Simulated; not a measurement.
Stepwise reaction of `[CH3][In]([CH3])[SeH]` with hydrogen fluoride, as a gas-phase model of exchange steps in deposition or etching. ΔE in kJ/mol.

Computed with an electronic-structure code on PBE0-D4/def2-TZVP structures; ΔE is electronic, products minus reactants. CCSD(T)/CBS adds triple-zeta CCSD(T) − MP2 to the extrapolated MP2 energy (def2 sets, frozen cores). This one scheme is used for every species. Functionals use def2-TZVPP. B3LYP here is the variant with VWN-RPA as its local correlation; programs differ in this. Elements past krypton have def2 core potentials. For In, Se outer-core shells are correlated without core-valence functions, which leaves a few kJ/mol of doubt a bond. Scalar relativity is left out up to krypton. Each species was taken in one conformer, which may not be the lowest.

| step | reaction | PBE-D4 | B3LYP-D4 | ωB97M-V | CCSD(T)/CBS |
| --- | --- | --- | --- | --- | --- |
| 1 | `[CH3][In]([CH3])[SeH]` + H–F → `[CH3][In]([F])[SeH]` + CH₄ | -100.0 | -106.1 | -99.3 | -92.6 |

(1) Give the row of step 2, `[CH3][In]([F])[SeH]` + H–F → `[F][In]([F])[SeH]` + CH₄. (Best estimate.)

(2) By hand: ΔE of the 2 steps together at CCSD(T)/CBS.

## Answers

(1) The program gave:
```json
{"step": "2", "reaction": "`[CH3][In]([F])[SeH]` + H–F → `[F][In]([F])[SeH]` + CH₄", "PBE-D4": "-60.8", "B3LYP-D4": "-66.6", "ωB97M-V": "-62.0", "CCSD(T)/CBS": "-55.6"}
```

(2) (-92.6) + (-55.6) = -148.2 kJ/mol, or -74.1 kJ/mol a step.

In ΔE each step is higher than the one before. All are downhill at CCSD(T)/CBS. PBE-D4 differs from CCSD(T)/CBS by -7.4 to -5.2 kJ/mol a step. Only this route is followed, and other bonds may react first. Isolated molecules leave out the surface, adducts and barriers. Largest T1 diagnostic: 0.015.

Wall times of runs on species here (2 to 11 atoms): PBE-D4/def2-TZVPP single point (5 runs), 0.2 to 2.9 s each; PBE0-D4/def2-TZVPP single point (5 runs), 0.15 to 3.8 s each; B3LYP-D4/def2-TZVPP single point (5 runs), 0.25 to 6.5 s each; B97M-V/def2-TZVPP single point (5 runs), 0.45 to 12 s each; PBE0-D4/def2-TZVP relaxation (5 runs), 0.76 to 63 s each; PBE0-D4/def2-TZVP vibrational analysis (5 runs), 1.2 s to 3.2 min each. They ran on 2 to 4 threads of AMD EPYC 7R13 or Arm Neoverse V2 (where recorded). Some hosts were shared, and the program was a development build.
